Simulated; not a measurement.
Cm+, 95 electrons, occupied as [Rn] 5f7 7s2. Calculated with a radial shooting solver on a logarithmic mesh with Libxc functionals: Dirac Kohn-Sham, PBE, spin-unpolarised, spherical densities, point nucleus; open shells fill j = l - 1/2 first.

Normalised radial functions P(r) = r R(r) (large component), r in bohr:

r           6s1/2    6p1/2    7s1/2
0.002979   0.1310   0.0388   0.0459
0.004814   0.1403   0.0623   0.0492
0.007717   0.1165   0.0983   0.0408
0.01237    0.0358   0.1459   0.0125
0.01999   -0.1037   0.1848  -0.0364
0.03206   -0.2073   0.1507  -0.0726
0.05139   -0.0899  -0.0286  -0.0314
0.08239    0.2317  -0.2447   0.0813
0.1332     0.1544  -0.0791   0.0534
0.2135    -0.3792   0.3456  -0.1329
0.3422     0.0513  -0.0406   0.0227
0.5531     0.5379  -0.5047   0.1775
0.8867    -0.6020   0.4240  -0.2323
1.422     -0.9777   0.9643  -0.1487
2.279     -0.3195   0.4428   0.4706
3.683     -0.0246   0.0593   0.5796
5.905     -0.0003   0.0017   0.2074
9.466     0.0000   0.0000   0.0183

6s1/2: eigenvalue -63.305 eV, 5 radial nodes at r = 0.0142, 0.0591, 0.152, 0.334, 0.717 bohr, <r> = 1.35 bohr, 90 % of the charge inside 1.91 bohr. 6p1/2: eigenvalue -42.596 eV, 4 radial nodes at r = 0.0486, 0.144, 0.334, 0.748 bohr, <r> = 1.50 bohr, 90 % of the charge inside 2.16 bohr. 7s1/2: eigenvalue -10.488 eV, 6 radial nodes at r = 0.0142, 0.0591, 0.152, 0.331, 0.698, 1.60 bohr, <r> = 3.48 bohr, 90 % of the charge inside 5.01 bohr.

Cost: the calculation behind this needed 0.31 s of wall time on one thread (processor not recorded).
